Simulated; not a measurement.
Molecule: C$_{3}$H$_{8}$Si, charge 0, multiplicity 1. SMILES: C=CC[SiH3]

Atoms: C1, C2, C3, Si4, H5, H6, H7, H8, H9, H10, H11, H12. Bonds: C1-C2, C1-H5, C1-H6, C2-C3, C2-H7, C3-Si4, C3-H8, C3-H9, Si4-H10, Si4-H11, Si4-H12.

Optimised bond lengths (Å) and angles (degrees) at several levels: HF/def2-TZVP with the program; SVWN5/def2-TZVP with the program; r2SCAN/def2-TZVP with the program; B3LYP-D3(BJ)/def2-TZVP with the program; wB97X-V/def2-TZVP with the program.

```json
[
 {"coordinate": "C1-C2", "HF/def2-TZVP": "1.316", "SVWN5/def2-TZVP": "1.328", "r2SCAN/def2-TZVP": "1.331", "B3LYP-D3(BJ)/def2-TZVP": "1.328", "wB97X-V/def2-TZVP": "1.328"},
 {"coordinate": "C1-H5", "HF/def2-TZVP": "1.074", "SVWN5/def2-TZVP": "1.093", "r2SCAN/def2-TZVP": "1.083", "B3LYP-D3(BJ)/def2-TZVP": "1.082", "wB97X-V/def2-TZVP": "1.085"},
 {"coordinate": "C1-H6", "HF/def2-TZVP": "1.076", "SVWN5/def2-TZVP": "1.096", "r2SCAN/def2-TZVP": "1.086", "B3LYP-D3(BJ)/def2-TZVP": "1.084", "wB97X-V/def2-TZVP": "1.087"},
 {"coordinate": "C2-C3", "HF/def2-TZVP": "1.500", "SVWN5/def2-TZVP": "1.477", "r2SCAN/def2-TZVP": "1.492", "B3LYP-D3(BJ)/def2-TZVP": "1.495", "wB97X-V/def2-TZVP": "1.501"},
 {"coordinate": "C2-H7", "HF/def2-TZVP": "1.078", "SVWN5/def2-TZVP": "1.100", "r2SCAN/def2-TZVP": "1.089", "B3LYP-D3(BJ)/def2-TZVP": "1.087", "wB97X-V/def2-TZVP": "1.090"},
 {"coordinate": "C3-Si4", "HF/def2-TZVP": "1.891", "SVWN5/def2-TZVP": "1.875", "r2SCAN/def2-TZVP": "1.889", "B3LYP-D3(BJ)/def2-TZVP": "1.892", "wB97X-V/def2-TZVP": "1.887"},
 {"coordinate": "C3-H8", "HF/def2-TZVP": "1.088", "SVWN5/def2-TZVP": "1.105", "r2SCAN/def2-TZVP": "1.096", "B3LYP-D3(BJ)/def2-TZVP": "1.094", "wB97X-V/def2-TZVP": "1.097"},
 {"coordinate": "C3-H9", "HF/def2-TZVP": "1.086", "SVWN5/def2-TZVP": "1.104", "r2SCAN/def2-TZVP": "1.095", "B3LYP-D3(BJ)/def2-TZVP": "1.093", "wB97X-V/def2-TZVP": "1.096"},
 {"coordinate": "C2-C1-H5", "HF/def2-TZVP": "121.3", "SVWN5/def2-TZVP": "121.6", "r2SCAN/def2-TZVP": "121.4", "B3LYP-D3(BJ)/def2-TZVP": "121.5", "wB97X-V/def2-TZVP": "121.4"},
 {"coordinate": "C2-C1-H6", "HF/def2-TZVP": "121.9", "SVWN5/def2-TZVP": "121.1", "r2SCAN/def2-TZVP": "121.5", "B3LYP-D3(BJ)/def2-TZVP": "121.6", "wB97X-V/def2-TZVP": "121.5"},
 {"coordinate": "H5-C1-H6", "HF/def2-TZVP": "116.9", "SVWN5/def2-TZVP": "117.3", "r2SCAN/def2-TZVP": "117.1", "B3LYP-D3(BJ)/def2-TZVP": "116.9", "wB97X-V/def2-TZVP": "117.1"},
 {"coordinate": "C1-C2-C3", "HF/def2-TZVP": "125.7", "SVWN5/def2-TZVP": "125.3", "r2SCAN/def2-TZVP": "125.4", "B3LYP-D3(BJ)/def2-TZVP": "125.5", "wB97X-V/def2-TZVP": "125.2"},
 {"coordinate": "C1-C2-H7", "HF/def2-TZVP": "118.5", "SVWN5/def2-TZVP": "118.7", "r2SCAN/def2-TZVP": "118.8", "B3LYP-D3(BJ)/def2-TZVP": "118.7", "wB97X-V/def2-TZVP": "118.8"}
]
```
